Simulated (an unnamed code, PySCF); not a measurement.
C$_{3}$H$_{10}$BeSi (SMILES C[CH](C)[Be][SiH3]), singlet, geometry from GFN2-xTB (such geometries of metal compounds can be far from the true shape), with bond 8-3 at 1.4 times its length. Base run: CASSCF(4,6)/STO-3G (PySCF).

Here is a job for PySCF.
```python
from pyscf import gto, scf, mcscf
import numpy

mol = gto.Mole()
mol.atom = '''
    Be   -0.06960444    0.15480777    0.45744303
    C    -0.99678458   -0.83942930   -0.63679167
    C    -0.23296978   -2.12419108   -1.01344210
    C    -1.27460506   -0.05191600   -1.93321915
    H    -1.98357063   -1.18492196   -0.29695682
    H    -0.78434206   -2.69423634   -1.76442496
    H     0.74782253   -1.89546645   -1.42881938
    H    -0.03166225   -3.02143893    0.20213544
    H    -1.89377783    0.82240057   -1.73863531
    H    -1.79720801   -0.67815248   -2.65956423
    H    -0.34955517    0.28770142   -2.39793016
    Si    1.19374388    1.43534242    1.70343587
    H     1.26859834    1.11316185    3.13879427
    H     0.84800209    2.86674877    1.75577645
    H     2.62536953    1.50704019    1.35977601
'''
mol.basis = 'sto-3g'
mol.verbose = 3
mol.build()

mf = scf.RHF(mol)
mf.kernel()
mc = mcscf.CASSCF(mf, 6, 4)
mc.fix_spin_(ss=0.0)
mc.kernel()
occ = numpy.linalg.eigvalsh(mc.fcisolver.make_rdm1(mc.ci, mc.ncas, mc.nelecas))[::-1]
ss = mc.fcisolver.spin_square(mc.ci, mc.ncas, mc.nelecas)[0]
print('natural occupations', occ.round(4), ' <S^2>', round(ss, 4))
```

Programs used: unnamed code, PySCF; a row that names a program was run with it.

The base run was repeated with changes; each row names its change, and settings that it needs were set with it.

| change | ΔE vs base (mEh) | natural occupations | <S^2> of the state |
|---|---|---|---|
| base | 0.000 | 1.97 1.92 0.08 0.02 0.01 0.01 | 0.00 |
| active space = 6 electrons, 5 orbitals | 25.950 | 2.00 1.98 1.97 0.03 0.02 | 0.00 |
| start = MP2 natural orbitals | -5.634 | 1.98 1.92 0.08 0.02 0.00 0.00 | 0.00 |
| active space = 4 electrons, 3 orbitals | [?] | [?] | 0.00 |
| code = unnamed; correction = SC-NEVPT2, all electrons | -202.3 | - | - |
| state_average = 2 states | [?] | - | - |
| code = unnamed | -5.616 | - | - |
| orbitals = fixed (CASCI); correction = SC-NEVPT2 | [?] | [?] | 0.00 |
| solver = newton | 0.000 | 1.97 1.92 0.08 0.02 0.01 0.01 | 0.00 |
| active space = 6 electrons, 8 orbitals | -15.245 | 1.98 1.97 1.92 0.08 0.02 0.01 0.01 0.01 | 0.00 |
| correction = SC-NEVPT2 | -202.3 | 1.97 1.92 0.08 0.02 0.01 0.01 | 0.00 |

Q: Fill in the missing entries.

A: 
- active space = 4 electrons, 3 orbitals, ΔE vs base (mEh): 43.777
- active space = 4 electrons, 3 orbitals, natural occupations: 2.00 1.98 0.02
- state_average = 2 states, ΔE vs base (mEh): 5.276
- orbitals = fixed (CASCI); correction = SC-NEVPT2, ΔE vs base (mEh): -191.8
- orbitals = fixed (CASCI); correction = SC-NEVPT2, natural occupations: 1.99 1.98 0.01 0.01 0.00 0.00

Active orbitals are taken around the Fermi level unless the row says otherwise; CASSCF can end in different local minima, and two programs can end on different orbitals. State-averaged rows give the lowest state.

The unnamed code warned in this series: other orbitals give a lower active-space energy.
